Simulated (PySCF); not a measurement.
C4H12O2Si2.
SMILES with atom numbers: `[SiH3:1][O:2][C@H:3]1[CH2:4][O:5][CH2:6][CH2:7][SiH2:8]1` (hydrogens: H9, H10, H11 on Si1; H12 on C3; H13, H14 on C4; H15, H16 on C6; H17, H18 on C7; H19, H20 on Si8)

The same species was optimised twice, with GFN2-xTB and with PBE0-D3(BJ)/def2-SVP (PySCF), and the same property calculations (PySCF, gas phase) were run on both structures.

| coordinate | GFN2-xTB | PBE0-D3(BJ)/def2-SVP | change |
| --- | --- | --- | --- |
| Si1–O2 (Å) | 1.614 | 1.666 | +0.052 |
| C7–Si8 (Å) | 1.903 | 1.889 | -0.014 |
| O2–C3 (Å) | 1.408 | 1.413 | +0.005 |
| C4–O5 (Å) | 1.404 | 1.399 | -0.005 |
| O5–C6 (Å) | 1.410 | 1.405 | -0.005 |
| C3–Si8 (Å) | 1.914 | 1.910 | -0.004 |
| C3–C4 (Å) | 1.536 | 1.533 | -0.003 |
| C6–C7 (Å) | 1.531 | 1.530 | -0.001 |
| Si1–O2–C3 (°) | 129.4 | 124.6 | -4.8 |
| O2–C3–Si8 (°) | 111.9 | 114.0 | +2.1 |
| C4–C3–Si8 (°) | 109.2 | 107.9 | -1.3 |
| C3–C4–O5 (°) | 113.5 | 112.6 | -0.9 |
| C3–Si8–C7 (°) | 101.6 | 102.4 | +0.8 |
| C4–O5–C6 (°) | 114.7 | 115.2 | +0.5 |
| O5–C6–C7 (°) | 113.6 | 113.2 | -0.4 |
| O2–C3–C4 (°) | 107.9 | 107.8 | -0.1 |
| Si1–O2–C3–C4 (°) | 143 | 152 | +9 |

Rotational constants: A = 2906, B = 818.4, C = 675.8 MHz (GFN2-xTB) against A = 2909, B = 819.5, C = 678.9 MHz (PBE0-D3(BJ)/def2-SVP). Point groups within 0.08 Å: C1 and C1. Atoms that the bonding makes alike are paired by their places after alignment.

On the GFN2-xTB structure: HOMO (eV) -7.14 [PBE0/pcSseg-1]; LUMO (eV) 0.17 [PBE0/pcSseg-1]; dipole (D) 1.20 [PBE0/pcSseg-1]; GIAO shielding of Si1 (ppm) 387.7 [PBE0/pcSseg-1]; GIAO shielding of O2 (ppm) 329.4 [PBE0/pcSseg-1]; GIAO shielding of C3 (ppm) 123.9 [PBE0/pcSseg-1]; GIAO shielding of C4 (ppm) 109.0 [PBE0/pcSseg-1]; GIAO shielding of O5 (ppm) 282.9 [PBE0/pcSseg-1]; GIAO shielding of C6 (ppm) 115.5 [PBE0/pcSseg-1]; GIAO shielding of C7 (ppm) 174.4 [PBE0/pcSseg-1]; GIAO shielding of Si8 (ppm) 399.8 [PBE0/pcSseg-1].

**Question.** What do these properties become on the PBE0-D3(BJ)/def2-SVP structure?

**Answer.** 
```json
{"property": "HOMO (eV)", "level": "PBE0/pcSseg-1", "on GFN2-xTB": "-7.14", "on PBE0-D3(BJ)/def2-SVP": "-7.17", "change": "-0.03"}
{"property": "LUMO (eV)", "level": "PBE0/pcSseg-1", "on GFN2-xTB": "0.17", "on PBE0-D3(BJ)/def2-SVP": "0.16", "change": "-0.01"}
{"property": "dipole (D)", "level": "PBE0/pcSseg-1", "on GFN2-xTB": "1.20", "on PBE0-D3(BJ)/def2-SVP": "1.19", "change": "-0.01"}
{"property": "energy, GFN2-xTB geometry as zero (kcal/mol)", "level": "PBE0/pcSseg-1", "on GFN2-xTB": "0.0", "on PBE0-D3(BJ)/def2-SVP": "-3.1", "change": "-3.1"}
{"property": "GIAO shielding of Si1 (ppm)", "level": "PBE0/pcSseg-1", "on GFN2-xTB": "387.7", "on PBE0-D3(BJ)/def2-SVP": "383.6", "change": "-4.1"}
{"property": "GIAO shielding of O2 (ppm)", "level": "PBE0/pcSseg-1", "on GFN2-xTB": "329.4", "on PBE0-D3(BJ)/def2-SVP": "323.3", "change": "-6.1"}
{"property": "GIAO shielding of C3 (ppm)", "level": "PBE0/pcSseg-1", "on GFN2-xTB": "123.9", "on PBE0-D3(BJ)/def2-SVP": "121.8", "change": "-2.1"}
{"property": "GIAO shielding of C4 (ppm)", "level": "PBE0/pcSseg-1", "on GFN2-xTB": "109.0", "on PBE0-D3(BJ)/def2-SVP": "108.1", "change": "-0.9"}
{"property": "GIAO shielding of O5 (ppm)", "level": "PBE0/pcSseg-1", "on GFN2-xTB": "282.9", "on PBE0-D3(BJ)/def2-SVP": "282.4", "change": "-0.5"}
{"property": "GIAO shielding of C6 (ppm)", "level": "PBE0/pcSseg-1", "on GFN2-xTB": "115.5", "on PBE0-D3(BJ)/def2-SVP": "115.1", "change": "-0.4"}
{"property": "GIAO shielding of C7 (ppm)", "level": "PBE0/pcSseg-1", "on GFN2-xTB": "174.4", "on PBE0-D3(BJ)/def2-SVP": "173.2", "change": "-1.2"}
{"property": "GIAO shielding of Si8 (ppm)", "level": "PBE0/pcSseg-1", "on GFN2-xTB": "399.8", "on PBE0-D3(BJ)/def2-SVP": "395.7", "change": "-4.1"}
```

The heavy atoms differ by 0.064 Å rms after alignment. Among bonds between heavy atoms Si1–O2 changes most (+0.052 Å). Changes are differences of the printed values. Neither structure is proved a minimum here.

Wall time of the runs with 20 atoms in the input: PBE0/pcSseg-1 NMR shielding (2 runs), 91 s to 2 min each; PBE0-D3(BJ)/def2-SVP geometry optimisation, 5.3 min. They ran on one thread of Arm Neoverse N1 or Intel Xeon at 2.5 GHz. Each time covers all that its run computed. The hosts were shared with other jobs, which can slow a run.
